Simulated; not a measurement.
A nudged elastic band was laid between two geometries of H3MgNOSi (7 atoms, charge 0, multiplicity 1).

Computed with an electronic-structure code, RKS PBE0-D4/def2-SVP.

| Property | Result |
| --- | --- |
| movable images | 7 |
| climbing image | yes |
| spring | 5.0 eV/Å² |
| optimiser | quadratic models (default) |
| start path | through a guess of the saddle point |
| force threshold | 0.05 eV/Å |
| iteration limit | 58 |
| end points | relaxed |

Image 0:

```xyz
7
Properties=species:S:1:pos:R:3
O -1.194 1.599 1.262
Si -0.048 0.434 1.025
N 0.265 -0.362 -0.304
Mg 0.814 -1.426 -1.749
H -1.723 1.798 0.480
H 0.594 0.337 2.357
H 1.294 -2.379 -3.070
```

Image 8:

```xyz
7
Properties=species:S:1:pos:R:3
O -1.357 1.535 0.690
Si -0.131 0.437 0.828
N 0.422 -0.511 -0.304
Mg 0.906 -1.533 -1.802
H -1.569 2.035 1.486
H 0.354 0.516 2.235
H 1.374 -2.478 -3.132
```

Problem. Which bonds break or form, and what moves?

Solution. No bond is made or broken. The dihedral H5–O1–Si2–N3 goes from 0 to 180°.

Problem. Give the energies along the band, and the barrier.

Solution. The forces met the threshold. The highest image is number 4 of 0 to 8, 6.7 kcal/mol above the first end and 3.6 kcal/mol above the last; the last end lies 3.1 kcal/mol above the first. A vibrational analysis at the climbing image gives one clearly imaginary mode, 432i cm⁻¹: a first-order saddle point.

```csv
image,path coordinate (Å),energy (kcal/mol),dihedral H5–O1–Si2–N3 (°)
0,0.00,0.0,0
1,0.25,0.5,11
2,0.51,2.9,38
3,0.76,5.6,69
4,1.01,6.7,98
5,1.23,6.0,120
6,1.45,4.7,142
7,1.66,3.5,163
8,1.88,3.1,180
```

Problem. What is the geometry of the highest image?

Solution. 
```xyz
7
Properties=species:S:1:pos:R:3
O -0.986 1.833 0.879
Si -0.071 0.458 0.906
N 0.312 -0.474 -0.310
Mg 0.879 -1.491 -1.785
H -1.920 1.826 1.105
H 0.392 0.276 2.308
H 1.394 -2.428 -3.103
```

Problem. What are the harmonic wavenumbers there?

Solution. 432i, 54, 108, 329, 362, 371, 497, 502, 644, 879, 911, 1332, 1628, 2259, 3951 cm⁻¹.

Time of the run: 4.2 min on 1 thread of Arm Neoverse V2, with other jobs on the host, peak memory 0.25 GiB.
